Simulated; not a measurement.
Si3C5⁻. Total charge -1; doublet. Geometry PBE-D4/def2-SVP, that of the neutral singlet; atoms count from 1.

```xyz
8

Si   -0.3549    0.8759   -2.4185
Si    1.5912    2.0014    0.4522
Si   -0.9609   -2.2360    1.5280
C     0.3661    0.8517   -0.5821
C    -0.5604   -0.2070   -1.0324
C    -0.0112   -0.6846    1.1724
C    -0.7645   -1.1203    0.0611
C     0.6946    0.5190    0.8191
```

The highest occupied level of the charge -1 doublet lies above zero (up to 0.32 eV). By energy differences its removal costs 1.06 eV (vertical, to the charge 0 singlet, at PBE0-D4/def2-TZVPD); a positive level beside a positive removal energy at the same level points to self-interaction error. The structure comes from a short search, and lower isomers may exist.

Estimate the Mulliken populations from the PBE0/def2-TZVPD orbitals of the program.


| atom | charge (e) | spin (α − β) |
| --- | --- | --- |
| Si1 | -0.35 | 0.33 |
| Si2 | -0.35 | 0.33 |
| Si3 | -0.43 | 0.58 |
| C4 | 0.23 | -0.03 |
| C5 | -0.03 | -0.02 |
| C6 | -0.02 | -0.09 |
| C7 | -0.02 | -0.09 |
| C8 | -0.03 | -0.02 |
Mulliken values and Mayer orders depend strongly on the basis. With diffuse functions, as here, like atoms can get unlike values, and bond orders can come out too low or too high.

Where does the spin sit?

Summed by element: Si 1.24, C -0.24, of 1 unpaired in all. Largest on single atoms: Si3 0.58, Si2 0.33, Si1 0.33.

And the Mayer bond orders between bonded heavy atoms (over 0.3)?

Si1–C4 0.77 (1.97 Å); Si1–C5 1.10 (1.77 Å); Si2–C4 0.77 (1.97 Å); Si2–C8 1.10 (1.77 Å); Si3–C6 0.79 (1.85 Å); Si3–C7 0.79 (1.85 Å); C4–C5 0.81 (1.48 Å); C4–C8 0.81 (1.48 Å); C5–C7 0.50 (1.44 Å); C6–C7 1.35 (1.41 Å); C6–C8 0.50 (1.44 Å).
